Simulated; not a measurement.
The numbers below are computed, except where a source is named.
Coulomb parameter of the 4d shell of the zirconium ion Zr+ in the model configuration [Kr] 4d1 5s1 5p1, as a second difference U = [E(n + 0.5) + E(n - 0.5) - 2 E(n)] / (0.5)^2 with all orbitals relaxed. "Bare": the charge of the atom changes with n. "Screened": the 5p shell takes up the change at fixed total charge, which measures U(4d,4d) + U(5p,5p) - 2 U(4d,5p). Code: a radial shooting solver on a logarithmic mesh with Libxc functionals. Model: Dirac Kohn-Sham, LDA (Slater exchange, Perdew-Wang correlation), spin-unpolarised, spherical densities, finite nucleus; open shells are shared between the two j in proportion to 2j + 1; Fermi nuclear charge, rms radius 4.2694 fm. Estimate both.

Answer. U(bare) = 9.447 eV, U(screened by 5p) = 1.947 eV, against the Slater integral F0(4d,4d) = 12.393 eV with frozen orbitals.

Time and hardware: 5 timed runs behind this took 0.16 to 0.18 s of wall time each (median 0.17 s), on one thread (processor not recorded).
